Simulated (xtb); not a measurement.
C4H9KO, charge +1, doublet, geometry from GFN2-xTB (such geometries of metal compounds can be far from the true shape) (a state made from the parent by changing its charge; the spin is typed, not shown lowest). Base run: GFN1-xTB in xtb 6.7.1.

Input for xtb:
```
$ xtb mol.xyz --gfn 1 --chrg 1 --uhf 1 --json

# file mol.xyz
15

K      1.17865806     1.52044927     1.52233295
O     -0.07021041     0.34670475     0.18173222
C     -0.44982916    -0.63310286    -0.61390364
C      0.58467577    -1.73806561    -0.79749522
C     -1.80765986    -1.23536986    -0.08292799
C     -0.86626122    -0.03344013    -2.01224332
H      0.21879920    -2.51530211    -1.46022741
H      0.82498563    -2.18539989     0.16721414
H      1.50078357    -1.32257558    -1.21777545
H     -1.59699646    -1.68279658     0.88533723
H     -2.16598743    -1.98523185    -0.77797481
H     -2.54376880    -0.44700386     0.03496130
H      0.03104959     0.39580950    -2.45120272
H     -1.61081285     0.74414666    -1.87705145
H     -1.25642553    -0.82394965    -2.64204347
```

Each row names what was changed in the base input (with any setting that the change needs).

```json
[
 {"change": "base", "ΔE vs base (kcal/mol)": "0.000", "SCF cycles": "10"},
 {"change": "charge = 1; multiplicity = 4", "ΔE vs base (kcal/mol)": "186.6", "SCF cycles": "14"},
 {"change": "charge = 1; multiplicity = 6", "ΔE vs base (kcal/mol)": "429.6", "SCF cycles": "19"},
 {"change": "charge = 0; multiplicity = 1", "ΔE vs base (kcal/mol)": "-291.5", "SCF cycles": "10"},
 {"change": "charge = 2; multiplicity = 3", "ΔE vs base (kcal/mol)": "439.5", "SCF cycles": "10"},
 {"change": "charge = 3; multiplicity = 2", "ΔE vs base (kcal/mol)": "1013.2", "SCF cycles": "13"},
 {"change": "charge = 2; multiplicity = 1", "ΔE vs base (kcal/mol)": "433.4", "SCF cycles": "12"}
]
```

All states are at the same geometry, so the differences are vertical. In GFN-xTB differences between charges lack an empirical shift and aren't ionisation energies, and spin states lack spin polarisation.
